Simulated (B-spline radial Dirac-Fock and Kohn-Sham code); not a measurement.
ΔSCF core binding energies without Breit or QED terms, calculated with a radial B-spline solver.

A sound run for the Am atom in the configuration [Rn] 5f7 7s2: The ground state converged in 12 iterations, with total energy -30481.68451 Ha, virial ratio 1.80389 and highest orbital energy -5.20 eV. ΔSCF binding energies: K (1s) 125797.4 eV, L3 (2p3/2) 18577.8 eV, M5 (3d5/2) 3903.9 eV.

A second run, with one unsound setting: The ground state had not converged after 59 iterations, with total energy -30477.99614 Ha, virial ratio 1.80267 and highest orbital energy 32.45 eV. ΔSCF binding energies: K (1s) 125837.7 eV, L3 (2p3/2) 18614.7 eV, M5 (3d5/2) 3934.8 eV (not all states converged, so these are not final).

```
iter   energy (Ha)        error
   1   -30464.49956005  4.17e+00
   2   -30474.15825493  6.05e-01
   3   -30474.25041839  6.02e-01
   4   -30474.34150414  5.99e-01
   5   -30474.43152409  5.96e-01
   6   -30474.52049004  5.92e-01
   7   -30474.60841366  5.89e-01
   8   -30474.69530652  5.86e-01
   9   -30474.78118003  5.82e-01
  17   -30475.43280548  5.55e-01
  25   -30476.02540973  5.27e-01
  33   -30476.56407764  4.99e-01
  41   -30477.05347988  4.71e-01
  49   -30477.49790395  4.44e-01
  57   -30477.90128320  4.17e-01
  59   -30477.99614421  4.10e-01
```

Task: Which fault fits the second run best?
A. spline order too low
B. box too small
C. too few quadrature points
D. damping too heavy

Result: D. The input had damp = 0.995; ndamp = 100: damp is so close to 1 that the orbitals hardly move in each step.
